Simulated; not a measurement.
Geometry optimisation, RKS B3LYP/def2-SVP.

input.yaml

```yaml
crystal:
  periodic: [false, false, false]
  atoms:
    - { symbol: C, position_ang: [-0.2878, 0.0772, 1.4655] }
    - { symbol: "N", position_ang: [-0.0108, 0.8695, 0.4623] }
    - { symbol: B, position_ang: [0.0743, 0.3605, -0.9701] }
    - { symbol: O, position_ang: [-0.0894, -1.0324, -1.2752] }
    - { symbol: Cl, position_ang: [0.5809, 1.5132, -2.3247] }
    - { symbol: H, position_ang: [-0.5534, -0.9195, 1.3228] }
    - { symbol: H, position_ang: [-0.3744, 0.5509, 2.4524] }
    - { symbol: H, position_ang: [0.7526, -1.4765, -1.1888] }
basis:
  gaussian: { orbitals: def2-SVP }
hamiltonian:
  xc: b3lyp
relax:
  f_tol: 0.015
  max_steps: 40
output:
  orbitals: {}
```

Command:

```bash
$ dft run input.yaml --threads 1 --pin off --max-ram 2048MiB --backend cpu --events-out ev --progress --plain --runs-dir out
```

**Question.** Where does it end, and by what steps?

**Answer.** The run converged. After 16 steps the energy has fallen by 1.205 eV; H6 moved furthest, 1.26 Å.

| step | energy less start (eV) | largest force component (eV/Å) | accepted |
| --- | --- | --- | --- |
| 0 | 0.0000 | 3.913 | yes |
| 1 | -0.0882 | 2.901 | yes |
| 2 | -0.3636 | 1.171 | yes |
| 3 | -0.5347 | 1.106 | yes |
| 4 | -0.6871 | 0.693 | yes |
| 5 | -0.7164 | 2.280 | yes |
| 6 | -1.0124 | 0.683 | yes |
| 7 | -1.1015 | 0.361 | yes |
| 8 | -1.1612 | 0.410 | yes |
| 9 | -1.1740 | 0.543 | yes |
| 10 | -1.1574 | 0.472 | no |
| 11 | -1.1968 | 0.247 | yes |
| 12 | -1.2034 | 0.106 | yes |
| 13 | -1.2050 | 0.050 | yes |
| 14 | -1.2051 | 0.051 | yes |
| 15 | -1.2054 | 0.029 | yes |
| 16 | -1.2055 | 0.013 | yes |

```xyz
8
Properties=species:S:1:pos:R:3
C -0.501 0.272 1.555
N 0.247 0.319 0.551
B 0.344 0.005 -0.813
O 0.836 -1.191 -1.224
Cl -0.089 1.270 -2.016
H -1.525 -0.154 1.537
H -0.168 0.664 2.534
H 0.948 -1.244 -2.181
```

Whether the end is a true minimum wasn't checked by a vibrational analysis.

Run time: 71 s on 1 thread of AMD EPYC 7R43 64-Core Processor (Zen 3), on a shared host, peak memory 0.21 GiB.
